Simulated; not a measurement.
`P[PH][GaH2]` + `OCC(F)(F)F` → `FC(F)(F)C[O][GaH2]` + `PP` at 600 K and 1 bar (cleavage of the Ga–P bond).

Computed with an electronic-structure code on PBE0-D4/def2-TZVP structures; ΔE is electronic, products minus reactants. CBS: MP2 limit from def2 TZ/QZ plus the TZ coupled-cluster correction, frozen cores. This one scheme is used for every species. For Ga outer-core shells are correlated without core-valence functions, which leaves a few kJ/mol of doubt a bond. Scalar relativity is left out up to krypton. Each species was taken in one conformer, which may not be the lowest.

```tsv
species	CCSD(T)/CBS energy (Eh)	H − E (kJ/mol)	S (J/(mol·K))
`P[PH][GaH2]`	-2608.80809	163.1	413.9
`OCC(F)(F)F`	-452.45922	205.2	399.9
`FC(F)(F)C[O][GaH2]`	-2377.01253	231.2	490.4
`PP`	-684.26248	128.7	326.0
```

H − E and S are ideal-gas, rigid-rotor, harmonic terms from PBE0-D4/def2-TZVP, for one conformer and one mirror image of each species. 1 Eh = 2625.50 kJ/mol, R = 8.31446 J/(mol·K).

Q: By hand: ΔE, ΔH, ΔS and ΔG.

A: ΔE = (-2377.01253) + (-684.26248) − (-2608.80809) − (-452.45922) = -0.00770 Eh = -20.2 kJ/mol. Δ(H − E) = 231.2 + 128.7 − 163.1 − 205.2 = -8.4, so ΔH = -28.6 kJ/mol. ΔS = 490.4 + 326.0 − 413.9 − 399.9 = 2.6 J/(mol·K). ΔG = -28.6 − 600 × (2.6)/1000 = -30.2 kJ/mol.

Q: By hand: the equilibrium constant, and the temperature at which ΔG would vanish if ΔH and ΔS stayed fixed.

A: log₁₀ K = −ΔG/(RT ln 10) = 2.6. ΔH and −TΔS have one sign here, so there is no such temperature. One of them is within its doubt of zero, so this could turn.

The number of gas molecules stays the same, so ΔS is small and ΔH decides. A doubt of 5 kJ/mol in ΔE shifts log₁₀ K by 0.4 here. Other conformers and mirror images would add mixing entropy, several J/(mol·K) or more a flexible species. Modes under 60 cm⁻¹, often nearly free rotors, make the harmonic entropy too high. These are equilibria of isolated gas molecules and say nothing of rates. Largest T1 diagnostic: 0.014 (customary marks: 0.02 for closed shells, 0.045 for open ones).

Wall-clock times of runs on species here (6 to 11 atoms): PBE0-D4/def2-TZVP relaxation (4 runs), 7 s to 2 min each; PBE0-D4/def2-TZVP vibrational analysis (4 runs), 17 s to 4.6 min each. They ran on 2 to 4 threads of AMD EPYC 9R45 or Arm Neoverse V2 (where recorded). Some hosts were shared, and the program was a development build.
